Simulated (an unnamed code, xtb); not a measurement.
PBE against B3LYP (VWN5) for CH6F2Si2 (SMILES FC(F)[SiH2][SiH3]), multiplicity 1. Each level is taken at its own relaxed geometries (xtb for GFN2-xTB; the unnamed code for the rest; where no basis is named, def2-TZVP; DFT functionals carry a dispersion term only where D3 is named).

The structure compared is the lowest at B3LYP (VWN5) among those that both levels reach and that pass the checks made (modes over 15 cm⁻¹, clear bonding, no singlet with degenerate open orbitals and, where defined, T1 under 0.022 for singlets or 0.03 for open shells and <S²> within 0.1 of the pure value). Its geometry at B3LYP (VWN5):

```xyz
11

F     -1.7963    -1.3057     0.5997
C     -1.6017    -0.4727    -0.4822
F     -1.1682    -1.2617    -1.5271
Si    -0.2754     0.8664    -0.0629
Si     1.7698    -0.1379     0.5189
H     -2.5842    -0.0816    -0.7643
H     -0.1472     1.7274    -1.2645
H     -0.8285     1.6789     1.0486
H      2.7454     0.9329     0.8401
H      2.2891    -0.9401    -0.6129
H      1.5971    -1.0057     1.7067
```
Charge 0, spin multiplicity 1.

```csv
quantity,GFN2-xTB,PBE,B3LYP (VWN5),PBE − B3LYP (VWN5)
mean C–H bond (Å),1.098,1.105,1.094,+0.010
mean C–Si bond (Å),1.941,1.938,1.931,+0.008
mean F–C bond (Å),1.366,1.387,1.379,+0.007
mean Si–H bond (Å),1.466,1.496,1.483,+0.013
mean Si–Si bond (Å),2.317,2.349,2.352,-0.003
highest mode (cm⁻¹),2898,2952,3036,-84
harmonic zero-point energy (kcal/mol),38.07,38.65,40.05,-1.40
```

The ab initio and DFT runs are restricted. Only some starts were tried; other isomers or loose complexes may lie lower. Modes are matched by rank, not by symmetry. 

B3LYP (VWN5) is itself an approximate functional, so these are differences between two approximations. Differences are taken before rounding.
Bonds are judged by distance (1.2 times the sum of covalent radii, 1.32 for bridging hydrogen, 1.5 where pieces are held stiffly; atoms across a flat four-ring of two O, N, S or halogen bridges, and doubly bridged s-block atoms, are not joined).
